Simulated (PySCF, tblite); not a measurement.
C6H10ClFSi.
Cartesian coordinates in Å at the GFN2-xTB level; atoms count from 1:
```
atom  x, y, z in Å
C1     4.1882   -0.5297   -0.9046
C2     3.0932   -0.1118   -0.6648
C3     1.7594    0.3601   -0.3523
C4     1.0257   -0.6513    0.5338
C5    -0.3591   -0.1561    0.9133
Cl6   -1.0982   -1.3512    2.0441
Si7   -1.5897    0.0158   -0.5470
C8    -3.3420    0.2280    0.1944
F9    -4.2122    0.6197   -0.8039
H10    5.1503   -0.8858   -1.1230
H11    1.8318    1.3227    0.1620
H12    1.2068    0.5091   -1.2836
H13    0.9419   -1.6009    0.0022
H14    1.6171   -0.8281    1.4363
H15   -0.2727    0.7650    1.4938
H16   -1.5312   -1.2024   -1.3544
H17   -1.2780    1.2170   -1.3284
H18   -3.3932    1.0017    0.9653
H19   -3.7477   -0.6974    0.6094
```

Computed with PBE0/pcSseg-1 in PySCF (dipole) on a GFN2-xTB geometry, gas phase.

Masses are those of the commonest isotopes; rigid-rotor values at the optimised geometry. The values belong to one conformer with, in the numbering `[CH:1]#[C:2][CH2:3][CH2:4][C@H:5]([Cl:6])[SiH2:7][CH2:8][F:9]`, C2–C3–C4–C5 178°, C3–C4–C5–Cl6 -176°, C4–C5–Si7–C8 166°, C5–Si7–C8–F9 168°.

(1) Give the principal moments of inertia and the rotational constants in MHz.

(2) Classify the top.

(3) What does the inertial defect say?

(4) Where do the levels up to J = 4 lie, in cm⁻¹?

(5) Predict some low-J microwave lines.

(6) Estimate the classical rotational partition function at 10 K, 100 K and 500 K.

Answers

(1) Ia = 273.08, Ib = 1009.28, Ic = 1241.94 u·Å²; 505379 MHz·u·Å²/I gives A = 1851, B = 500.7, C = 406.9 MHz.

(2) An asymmetric top. Ray's parameter κ = (2B − A − C)/(A − C) = -0.870; −1 is the prolate and +1 the oblate limit.

(3) Not planar: Δ = Ic − Ia − Ib = -40.43 u·Å². For a rigid frame Δ = −2 Σ m c², so Σ m c² = 20.21 u·Å² lies off the ab plane: 11.46 from hydrogen and 8.76 from heavier atoms. The atom farthest from that plane is 1.66 Å away.

(4) Above 0(0,0):
J = 1: 1(0,1) 0.0303, 1(1,1) 0.0753, 1(1,0) 0.0784
J = 2: 2(0,2) 0.0907, 2(1,2) 0.1327, 2(1,1) 0.1421, 2(2,1) 0.2772, 2(2,0) 0.2774
J = 3: 3(0,3) 0.1809, 3(1,3) 0.2188, 3(1,2) 0.2375, 3(2,2) 0.3680, 3(2,1) 0.3688, 3(3,1) 0.6011, 3(3,0) 0.6011
J = 4: 4(0,4) 0.3004, 4(1,4) 0.3333, 4(1,3) 0.3646, 4(2,3) 0.4890, 4(2,2) 0.4913, 4(3,2) 0.7225, 4(3,1) 0.7225, 4(4,1) 1.0484, 4(4,0) 1.0484

(5) The dipole components are |μa| = 1.48 D, |μb| = 0.02 D, |μc| = 0.97 D. The squared components, which scale the intensities, stand as 1.00 : 0.00 : 0.43 (a : b : c). Some lines, for components of 0.1 D or more:

| type | branch | J(Ka,Kc) | MHz | lower level (cm⁻¹) |
| --- | --- | --- | --- | --- |
| a | R | 1(0,1) ← 0(0,0) | 908 | 0.000 |
| a | R | 2(1,2) ← 1(1,1) | 1722 | 0.075 |
| a | R | 2(0,2) ← 1(0,1) | 1811 | 0.030 |
| a | R | 2(1,1) ← 1(1,0) | 1909 | 0.078 |
| a | R | 4(3,2) ← 3(3,1) | 3640 | 0.601 |
| a | R | 5(2,4) ← 4(2,3) | 4528 | 0.489 |
| c | R | 2(2,0) ← 1(1,0) | 5964 | 0.078 |
| c | Q | 4(3,2) ← 4(2,2) | 6930 | 0.491 |
| c | R | 4(2,2) ← 3(1,2) | 7609 | 0.238 |
| c | R | 4(2,3) ← 3(1,3) | 8102 | 0.219 |
| c | R | 5(2,3) ← 4(1,3) | 8419 | 0.365 |
| c | Q | 4(4,1) ← 4(3,1) | 9768 | 0.723 |
| c | R | 4(3,1) ← 3(2,1) | 10604 | 0.369 |
| c | R | 5(5,0) ← 4(4,0) | 17110 | 1.048 |

(6) Point group C1, symmetry number σ = 1; q = (√π/σ)·√((kT/h)³/(ABC)), k/h = 20836.6 MHz/K: 8680 at 10 K, 275000 at 100 K, 3070000 at 500 K.

Its GFN2-xTB frequencies are all real (lowest 32 cm⁻¹). No vibrational averaging or centrifugal distortion is included, and the geometry carries the error of its method. Quadrupole hyperfine structure (35Cl) is left out.

Wall time with 19 atoms in the input: PBE0/pcSseg-1 NMR shielding in PySCF, 82 s, on one thread of Arm Neoverse N1. Time covers all that its run computed. The hosts were shared with other jobs.
